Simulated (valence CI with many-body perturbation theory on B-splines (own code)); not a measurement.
Valence orbitals of Sg⁹³⁺

Calculated by configuration interaction combined with many-body perturbation theory (CI+MBPT): three valence electrons over a frozen Dirac-Fock core [Ne], radial functions for each j: 11 s, 11 p, 10 d, 8 f, 5 g, 2 h, with the one-electron correlation potential Σ1, the two-electron term Σ2, the three-electron term Σ3, Breit, model QED; selected CI, second order for the rest, scaled by the run's own slope (own B-spline code, finite nucleus).

No measured spectrum was set against this ion. As an estimate, large intervals hold to a few tenths of a per cent, small ones and those within an open d or f shell to about a per cent.

These are the spectroscopic orbitals of the CI (the correlating ones are not listed), shaped by the core and the other valence electrons. h is the expectation value of the core's Dirac-Fock operator, without the valence repulsion; Σ1 is computed up to l = 3 at one energy for each symmetry, that of its lowest orbital but kept below the first core excitation, so for empty shells it is not the orbital's own correlation shift; Breit and QED include the response of the core, and the two lowest orbitals of each symmetry also the frequency dependence of Breit exchange, which makes a step in that column.

| Orbital | h (hartree) | Σ1 (cm⁻¹) | Breit (cm⁻¹) | QED (cm⁻¹) | ⟨r⟩ (bohr) |
| --- | --- | --- | --- | --- | --- |
| 3s1/2 | -645.96 | -9762 | 197716 | 173449 | 0.1106 |
| 4s1/2 | -345.16 | -3268 | 74332 | 68527 | 0.2088 |
| 5s1/2 | -213.68 | -1498 | 34796 | 33290 | 0.3393 |
| 6s1/2 | -145 | -815 | 19251 | 18602 | 0.5017 |
| 7s1/2 | -104.75 | -493 | 11750 | 11418 | 0.6959 |
| 8s1/2 | -79.165 | -321 | 7693 | 7502 | 0.9219 |
| 3p1/2 | -635.38 | -13444 | 334150 | 40748 | 0.1020 |
| 4p1/2 | -340.87 | -4492 | 125842 | 15841 | 0.2014 |
| 5p1/2 | -211.57 | -2077 | 58260 | 7729 | 0.3327 |
| 6p1/2 | -143.82 | -1135 | 32304 | 4328 | 0.4959 |
| 7p1/2 | -104.01 | -688 | 19745 | 2661 | 0.6910 |
| 8p1/2 | -78.683 | -449 | 12941 | 1751 | 0.9179 |
| 3p3/2 | -551.42 | -8462 | 132460 | 39868 | 0.1200 |
| 4p3/2 | -306.67 | -3133 | 53023 | 16400 | 0.2256 |
| 5p3/2 | -194.5 | -1514 | 31749 | 8256 | 0.3632 |
| 6p3/2 | -134.12 | -848 | 18046 | 4720 | 0.5328 |
| 7p3/2 | -97.996 | -524 | 11220 | 2945 | 0.7343 |
| 8p3/2 | -74.697 | -346 | 7449 | 1960 | 0.9674 |
| 3d3/2 | -540.41 | -11684 | 126959 | -812 | 0.1012 |
| 4d3/2 | -302.48 | -3489 | 48280 | 387 | 0.2079 |
| 5d3/2 | -192.45 | -1586 | 23407 | 341 | 0.3465 |
| 6d3/2 | -132.97 | -867 | 13132 | 238 | 0.5171 |
| 7d3/2 | -97.281 | -528 | 8105 | 164 | 0.7195 |
| 3d5/2 | -524.05 | -8468 | 59647 | 6450 | 0.1062 |
| 4d5/2 | -295.42 | -2486 | 21714 | 3279 | 0.2142 |
| 5d5/2 | -188.82 | -1134 | 10991 | 1790 | 0.3541 |
| 6d5/2 | -130.87 | -622 | 6163 | 1067 | 0.5261 |
| 7d5/2 | -95.96 | -381 | 3807 | 682 | 0.7300 |
| 4f5/2 | -293.43 | -2621 | 4771 | -959 | 0.1846 |
| 5f5/2 | -187.82 | -1290 | 3310 | -477 | 0.3251 |
| 6f5/2 | -130.3 | -731 | 1989 | -270 | 0.4977 |
| 7f5/2 | -95.606 | -454 | 1326 | -167 | 0.7022 |
| 4f7/2 | -290.36 | -2292 | 1767 | 709 | 0.1877 |
| 5f7/2 | -186.24 | -1115 | 1203 | 379 | 0.3288 |
| 6f7/2 | -129.38 | -628 | 685 | 225 | 0.5019 |
| 7f7/2 | -95.025 | -390 | 455 | 144 | 0.7070 |
| 5g7/2 | -186.09 |  | 114 | -279 | 0.2874 |
| 6g7/2 | -129.28 |  | 113 | -163 | 0.4607 |
| 7g7/2 | -94.964 |  | 85.2 | -103 | 0.6660 |
| 5g9/2 | -185.16 |  | 34.3 | 216 | 0.2898 |
| 6g9/2 | -128.75 |  | 33.6 | 126 | 0.4633 |
| 7g9/2 | -94.625 |  | 24.0 | 79.3 | 0.6689 |
| 6h9/2 | -128.74 |  |  |  | 0.4104 |
| 6h11/2 | -128.38 |  |  |  | 0.4123 |

Among the shells of the start configuration 3s2 3p1, Σ1 is largest in size for 3p1/2, where it is 0.0096 % of h.

Lowest root of each symmetry, sizes in configuration state functions:

```tsv
J	Parity	Roots	Reference	Variational	Second order	Change by selected CI (cm⁻¹)	Change by second order (cm⁻¹)
1/2	even	19	93	11228	6548	-13757	0
3/2	even	26	144	19434	16494	-9469	0
5/2	even	24	148	22671	17593	-10259	0
7/2	even	14	110	18969	9318	-9255	-2
9/2	even	7	72	13521	6676	-8290	-2
11/2	even	2	30	7414	10974	-13047	-3
1/2	odd	19	94	11231	8337	-13814	0
3/2	odd	29	150	19718	16250	-11323	0
5/2	odd	24	149	21229	20490	-11265	0
7/2	odd	16	116	18361	24376	-11487	-1
9/2	odd	7	65	12396	14776	-6739	-1
11/2	odd	3	28	9101	17235	-10416	-2
```

Run time: the calculation behind this took 55 s of wall time on one thread of Intel Xeon 6975P-C (Granite Rapids). The host was shared with other jobs.
